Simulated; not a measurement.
All-electron atom: Pa+ in [Hg] 5f2.5 6p5.5 7s2 (fractional occupations, a model configuration). All-electron calculation, Dirac Kohn-Sham, LDA (Slater exchange, Perdew-Wang correlation), spin-unpolarised, spherical densities, finite nucleus; open shells are shared between the two j in proportion to 2j + 1; Fermi nuclear charge, rms radius 5.6995 fm. Program: a radial shooting solver on a logarithmic mesh with Libxc functionals.

Unscreened Slater integrals over Kohn-Sham orbitals (cm^-1). Large and small components are both included. Empty in this configuration: 6d3/2.

\begin{tabular}{lr}
integral & value \\ \hline
F0(5f7/2,5f7/2) & 125960 \\
F2(5f7/2,5f7/2) & 60671 \\
F4(5f7/2,5f7/2) & 38863 \\
F6(5f7/2,5f7/2) & 28253 \\
F0(5f7/2,5f5/2) & 127850 \\
F2(5f7/2,5f5/2) & 61676 \\
F4(5f7/2,5f5/2) & 39539 \\
G2(5f7/2,5f5/2) & 61618 \\
G4(5f7/2,5f5/2) & 39510 \\
G6(5f7/2,5f5/2) & 28736 \\
F0(5f7/2,7s1/2) & 65112 \\
G3(5f7/2,7s1/2) & 6106.7 \\
F0(5f7/2,6p3/2) & 110380 \\
F2(5f7/2,6p3/2) & 51379 \\
G2(5f7/2,6p3/2) & 38323 \\
G4(5f7/2,6p3/2) & 27482 \\
F0(5f7/2,6d3/2) & 83066 \\
F2(5f7/2,6d3/2) & 30900 \\
G3(5f7/2,6d3/2) & 16416 \\
G5(5f7/2,6d3/2) & 12015 \\
F0(5f5/2,5f5/2) & 129820 \\
F2(5f5/2,5f5/2) & 62766 \\
F4(5f5/2,5f5/2) & 40281 \\
F0(5f5/2,7s1/2) & 65364 \\
G3(5f5/2,7s1/2) & 5713.7 \\
F0(5f5/2,6p3/2) & 111550 \\
F2(5f5/2,6p3/2) & 51394 \\
G2(5f5/2,6p3/2) & 37531 \\
G4(5f5/2,6p3/2) & 27046 \\
F0(5f5/2,6d3/2) & 83576 \\
F2(5f5/2,6d3/2) & 30404 \\
G1(5f5/2,6d3/2) & 22333 \\
G3(5f5/2,6d3/2) & 15659 \\
F0(7s1/2,7s1/2) & 52775 \\
F0(7s1/2,6p3/2) & 63708 \\
G1(7s1/2,6p3/2) & 7833.3 \\
F0(7s1/2,6d3/2) & 58413 \\
G2(7s1/2,6d3/2) & 21763 \\
F0(6p3/2,6p3/2) & 102590 \\
F2(6p3/2,6p3/2) & 56024 \\
F0(6p3/2,6d3/2) & 80486 \\
F2(6p3/2,6d3/2) & 38464 \\
G1(6p3/2,6d3/2) & 43150 \\
G3(6p3/2,6d3/2) & 26891 \\
F0(6d3/2,6d3/2) & 69080 \\
F2(6d3/2,6d3/2) & 36409 \\
\end{tabular}

The calculation behind this needed 0.22 s of wall time on one thread (processor not recorded).
